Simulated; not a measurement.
Born–Oppenheimer molecular dynamics of ClH3O3Si (8 atoms, charge 0, multiplicity 1). It starts from a relaxed structure.

Method: RKS PBE0-D4/6-31G.

```json
{"ensemble": "NVT, Langevin thermostat", "time step": "3 fs", "steps asked": "40", "set temperature": "300 K", "friction": "0.02 /fs", "seed": "147075"}
```

First frame:

```xyz
8
Properties=species:S:1:pos:R:3
Si -0.134 -0.126 0.107
Cl 0.101 0.078 2.234
O 1.314 0.056 -0.730
H 1.967 -0.640 -0.877
O -1.165 1.111 -0.371
H -1.015 1.676 -1.141
O -0.697 -1.684 -0.205
H -1.462 -2.120 0.191
```

What does the run give?

The run went to its last step.

```yaml
steps_done: 40
time_covered: 120 fs
mean_temperature_over_the_second_half: 464158 K
spread_of_the_potential_energy_over_the_second_half: 42.5 meV per atom
mean_potential_energy_of_the_second_half_above_the_start: 3358.3 meV per atom
```

The temperature shot up to 6.2e+06 K, far beyond the bath's, so the integration failed: the time step of 3 fs is too long for the fastest motions that this run met, and the later frames carry no physical meaning.

What happens to the structure?

Parted: Si1–O7 1.69 → 30.77 Å, O3–H4 0.97 → 14.10 Å, O5–H6 0.97 → 78.20 Å, O7–H8 0.97 → 534.40 Å. It ends as ClO2Si + H + H + H + O. Pairs count as bonded within 1.25 times the sum of covalent radii (0.12 Å more for H–H). This is one draw of velocities; another would differ in detail.

How do temperature and energy run in time?


```
time (fs)    T (K)  potential energy less start (eV)
        0      262                             0.000
        3      628                             0.437
        6      876                             3.043
        9      353                             3.901
       12     2432                             3.473
       15  1675181                            54.009
       18  6243673                            20.713
       21  5657931                            20.902
       24  5011785                            24.826
       27  4441638                            26.242
       30  3942656                            26.465
       33  3503681                            26.740
       36  3111213                            27.182
       39  2762746                            27.653
       42  2449972                            28.013
       45  2176877                            28.214
       48  1934463                            28.321
       51  1714887                            28.375
       54  1516949                            28.313
       57  1347687                            28.076
       60  1196089                            27.683
       63  1062302                            27.195
       66   938348                            26.733
       69   834532                            26.520
       72   740296                            26.800
       75   655332                            27.363
       78   581696                            27.289
       81   517167                            26.750
       84   459324                            26.542
       87   406217                            26.739
       90   360534                            27.055
       93   321708                            27.239
       96   287699                            27.196
       99   254395                            26.967
      102   225984                            26.650
      105   199242                            26.424
      108   177504                            26.455
      111   156891                            26.673
      114   138620                            26.782
      117   123780                            26.652
      120   109652                            26.479
```

Run time: 13 min on 1 thread of Arm Neoverse V2, with other jobs on the host, peak memory 0.16 GiB.
